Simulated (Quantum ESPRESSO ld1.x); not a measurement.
The numbers below are computed, except where a source is named.
Problem. The mean radii <r> (bohr) of the occupied orbitals of an atom or ion are listed with their occupations. Code: ld1.x of Quantum ESPRESSO 7.5. Model: scalar-relativistic Kohn-Sham, LDA (Slater exchange, VWN5 correlation), spin-polarised, spherical densities, point nucleus.

| orbital | occ. | <r> |
|---|---|---|
| 1s up | 1 | 0.01299 |
| 1s down | 1 | 0.01299 |
| 2s up | 1 | 0.05445 |
| 2s down | 1 | 0.05445 |
| 2p up | 3 | 0.05120 |
| 2p down | 3 | 0.05120 |
| 3s up | 1 | 0.1386 |
| 3s down | 1 | 0.1385 |
| 3p up | 3 | 0.1426 |
| 3p down | 3 | 0.1426 |
| 3d up | 5 | 0.1292 |
| 3d down | 5 | 0.1291 |
| 4s up | 1 | 0.2736 |
| 4s down | 1 | 0.2735 |
| 4p up | 2 | 0.2864 |

Name the element and its charge. Open shells, if any, are filled with parallel spins first.

Solution. Z = 95, americium, charge +63: Am63+ in [Ar] 3d10 4s2 4p2. The 1s radius gives Z: for a bare nucleus <r> = (2 gamma + 1)/(2Z) with gamma = sqrt(1 - (Z/c)^2), 0.01285 bohr for Z = 95, and screening makes it slightly larger (0.01299 here). The occupations add up to 32, and the charge is Z minus that.

Time and hardware: the run behind this took 0.79 s on one thread (processor not recorded).
